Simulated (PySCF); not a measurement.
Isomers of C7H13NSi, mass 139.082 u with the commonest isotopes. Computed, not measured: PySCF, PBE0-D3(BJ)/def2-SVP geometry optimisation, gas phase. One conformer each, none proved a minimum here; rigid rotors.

Task: Order these by radius of gyration √(Σ m r²/M), largest first.
A. `[CH2:1]=[C:2]([SiH2:3]/[N:4]=[CH:5]/[CH3:6])[CH:7]1[CH2:8][CH2:9]1` with C1–C2–Si3–N4 2°, C2–Si3–N4–C5 -127°, C1–C2–C7–C8 152°
B. `[CH:1]#[C:2][C@@H:3]1[CH2:4][Si@H:5]([NH2:6])[CH2:7][C@@H:8]1[CH3:9]` with C4–Si5–N6–H 61° and -164°, C2–C3–C4–Si5 -163°, C3–C4–Si5–N6 125°, C4–Si5–C7–C8 18°, Si5–C7–C8–C9 83°
C. `[CH:1]#[C:2][C@@H:3]1[CH2:4][Si@@H:5]([NH2:6])[CH2:7][C@@H:8]1[CH3:9]` with C4–Si5–N6–H 163° and -64°, C2–C3–C4–Si5 -165°, C3–C4–Si5–N6 -102°, C4–Si5–C7–C8 15°, Si5–C7–C8–C9 84°
D. `[CH:1]#[C:2][C@@H:3]1[CH2:4][Si@@H:5]([NH2:6])[CH2:7][C@H:8]1[CH3:9]` with C4–Si5–N6–H -67° and 159°, C2–C3–C4–Si5 -166°, C3–C4–Si5–N6 -96°, C4–Si5–C7–C8 9°, Si5–C7–C8–C9 -160°
E. `[CH3:1][C:2]#[C:3][C@H:4]1[CH2:5][CH2:6][N:7]([SiH3:8])[CH2:9]1` with C3–C4–C5–C6 105°, C4–C5–C6–N7 36°, C5–C6–N7–Si8 155°, C6–N7–C9–C4 32°
F. `[CH2:1]=[C:2]1[CH2:3][CH2:4]/[C:5]1=[CH:6]\[CH2:7][SiH2:8][NH2:9]` with C5–C6–C7–Si8 94°, C6–C7–Si8–N9 -53°, C7–Si8–N9–H -167° and 57°

Result: E (2.642 Å), A (2.593 Å), F (2.419 Å), D (2.280 Å), C (2.242 Å), B (2.205 Å).

Task: Order these by rotational constant C, smallest first.
A. `[CH2:1]=[C:2]1[CH2:3][CH2:4]/[C:5]1=[CH:6]\[CH2:7][SiH2:8][NH2:9]` with C5–C6–C7–Si8 94°, C6–C7–Si8–N9 -53°, C7–Si8–N9–H -167° and 57°
B. `[CH3:1][C:2]#[C:3][C@H:4]1[CH2:5][CH2:6][N:7]([SiH3:8])[CH2:9]1` with C3–C4–C5–C6 105°, C4–C5–C6–N7 36°, C5–C6–N7–Si8 155°, C6–N7–C9–C4 32°
C. `[CH:1]#[C:2][C@@H:3]1[CH2:4][Si@H:5]([NH2:6])[CH2:7][C@@H:8]1[CH3:9]` with C4–Si5–N6–H 61° and -164°, C2–C3–C4–Si5 -163°, C3–C4–Si5–N6 125°, C4–Si5–C7–C8 18°, Si5–C7–C8–C9 83°
D. `[CH2:1]=[C:2]([SiH2:3]/[N:4]=[CH:5]/[CH3:6])[CH:7]1[CH2:8][CH2:9]1` with C1–C2–Si3–N4 2°, C2–Si3–N4–C5 -127°, C1–C2–C7–C8 152°
E. `[CH:1]#[C:2][C@@H:3]1[CH2:4][Si@@H:5]([NH2:6])[CH2:7][C@H:8]1[CH3:9]` with C4–Si5–N6–H -67° and 159°, C2–C3–C4–Si5 -166°, C3–C4–Si5–N6 -96°, C4–Si5–C7–C8 9°, Si5–C7–C8–C9 -160°
F. `[CH:1]#[C:2][C@@H:3]1[CH2:4][Si@@H:5]([NH2:6])[CH2:7][C@@H:8]1[CH3:9]` with C4–Si5–N6–H 163° and -64°, C2–C3–C4–Si5 -165°, C3–C4–Si5–N6 -102°, C4–Si5–C7–C8 15°, Si5–C7–C8–C9 84°

Result: B (545.4 MHz), D (558.2 MHz), A (687.5 MHz), E (737.7 MHz), F (777.3 MHz), C (839.8 MHz).

Task: Order these by rotational constant B, smallest first.
A. `[CH3:1][C:2]#[C:3][C@H:4]1[CH2:5][CH2:6][N:7]([SiH3:8])[CH2:9]1` with C3–C4–C5–C6 105°, C4–C5–C6–N7 36°, C5–C6–N7–Si8 155°, C6–N7–C9–C4 32°
B. `[CH:1]#[C:2][C@@H:3]1[CH2:4][Si@H:5]([NH2:6])[CH2:7][C@@H:8]1[CH3:9]` with C4–Si5–N6–H 61° and -164°, C2–C3–C4–Si5 -163°, C3–C4–Si5–N6 125°, C4–Si5–C7–C8 18°, Si5–C7–C8–C9 83°
C. `[CH2:1]=[C:2]1[CH2:3][CH2:4]/[C:5]1=[CH:6]\[CH2:7][SiH2:8][NH2:9]` with C5–C6–C7–Si8 94°, C6–C7–Si8–N9 -53°, C7–Si8–N9–H -167° and 57°
D. `[CH3:1][C:2]#[C:3][Si:4]1([N:5]([CH3:6])[CH3:7])[CH2:8][CH2:9]1` with C3–Si4–N5–C6 -81°
E. `[CH2:1]=[C:2]([SiH2:3]/[N:4]=[CH:5]/[CH3:6])[CH:7]1[CH2:8][CH2:9]1` with C1–C2–Si3–N4 2°, C2–Si3–N4–C5 -127°, C1–C2–C7–C8 152°

Result: A (581.2 MHz), E (611.1 MHz), C (728.1 MHz), D (864.0 MHz), B (926.1 MHz).

```
                        SMILES  point group  Ia (u·Å²)  Ib (u·Å²)  Ic (u·Å²)      κ  μa (D)  μb (D)  μc (D)
          C=C1CC/C1=C\C[SiH2]N           C1     198.18     694.14     735.14  -0.96    0.08    0.62    0.55
           CC#C[Si]1(N(C)C)CC1      near Cs     304.72     584.95     743.41  -0.62    1.01    1.32    0.01
 C#C[C@@H]1C[Si@H](N)C[C@@H]1C           C1     205.19     545.70     601.75  -0.89    1.71    0.02    0.33
 C#C[C@@H]1C[Si@@H](N)C[C@H]1C           C1     223.34     537.58     685.08  -0.73    1.68    0.19    0.26
       CC#C[C@H]1CCN([SiH3])C1           C1     145.79     869.48     926.62  -0.98    1.10    0.35    0.14
        C=C([SiH2]/N=C/C)C1CC1           C1     138.56     826.95     905.31  -0.97    0.73    0.23    1.08
C#C[C@@H]1C[Si@@H](N)C[C@@H]1C           C1     207.58     540.28     650.13  -0.81    1.68    0.02    0.08
```

Timing: 7 timed runs behind this (PBE0-D3(BJ)/def2-SVP geometry optimisation; inputs of 22 atoms) took 2.8 to 6.8 min of wall time each (median 4.1 min), on one thread of various Arm Neoverse and Intel Xeon processors. The hosts were shared with other jobs, which can slow a run.
